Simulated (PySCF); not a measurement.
J couplings in [C5H7N2O]+

Bonds (- single, = double, # triple, : aromatic): C1-C2 1.486 Å, C2=O3 1.202 Å, C2-C4 1.504 Å, C4:C5 1.370 Å, C5:N6 1.361 Å, N6:C7 1.332 Å, C7:N8 1.321 Å, N8:C4 1.370 Å. C1 carries H9, H10, H11; C5 carries H12; N6 carries H13; C7 carries H14; N8 carries H15. Formal charges: N6 +1.

Total charge +1.

Indirect spin–spin couplings were computed at B3LYP/pcJ-1 (spin–dipole term only in couplings to heteroatoms) (PySCF 2.14.0 with density-fitted response routines) on a GFN2-xTB structure, for the isolated molecule, without vibrational or relativistic corrections. Couplings are averaged over pairs made equivalent by symmetry, fast rotation or ring inversion, so a value needn't be that of the named pair in this geometry, while other rotamers aren't included; one pair stands for each set, and the list holds a selection of those of at least 0.8 Hz over up to four bonds, among pairs with at least one C or N or H atom (others weren't computed).

Isotopes: 13C, 1H, 15N, 17O. Couplings to quadrupolar nuclei such as 17O and 33S are rarely resolved in practice.

| pair | bonds | J (Hz) |
| --- | --- | --- |
| C1, C2 | 1 | 50.9 |
| C1, H9 | 1 | ? |
| C2, O3 | 1 | 33.2 |
| C2, C4 | 1 | 55.3 |
| C4, C5 | 1 | ? |
| C4, N8 | 1 | -13.5 |
| C5, N6 | 1 | ? |
| C5, H12 | 1 | ? |
| N6, C7 | 1 | -20.2 |
| N6, H13 | 1 | -109.5 |
| C7, N8 | 1 | -21.7 |
| C7, H14 | 1 | 231.7 |
| N8, H15 | 1 | -112.1 |
| C2, C5 | 2 | 6.3 |
| C5, H13 | 2 | 3.5 |
| N6, N8 | 2 | 1.9 |
| N6, H12 | 2 | ? |
| C7, H15 | 2 | 10.9 |
| O3, N8 | 3 | ? |
| C4, H9 | 3 | ? |
| C4, H13 | 3 | 5.7 |
| C5, H14 | 3 | 5.7 |
| C7, H12 | 3 | 7.0 |
| N8, H12 | 3 | ? |
| H12, H13 | 3 | 3.7 |
| H12, H15 | 4 | 1.5 |

Estimate the withheld couplings, with signs.

## Answers


- 1J(C1,H9) = 137.1 Hz (mean over equivalent pairs that range from 132.5 to 146.4 Hz in this conformer)
- 1J(C4,C5) = 74.7 Hz (bond length 1.370 Å)
- 1J(C5,N6) = -12.8 Hz (bond length 1.361 Å)
- 1J(C5,H12) = 215.3 Hz (bond length 1.072 Å, sp2 carbon)
- 2J(N6,H12) = -4.1 Hz (angle at C5 123°)
- 3J(O3,N8) = 1.2 Hz (dihedral angle 0°)
- 3J(C4,H9) = 3.2 Hz (mean over equivalent pairs that range from -0.3 to 10.1 Hz in this conformer)
- 3J(N8,H12) = -4.3 Hz (dihedral angle 180°)

Time and hardware: the B3LYP/pcJ-1 indirect spin-spin coupling run behind this (15 atoms in its input) took 86 s (wall time) on one thread (processor not recorded).
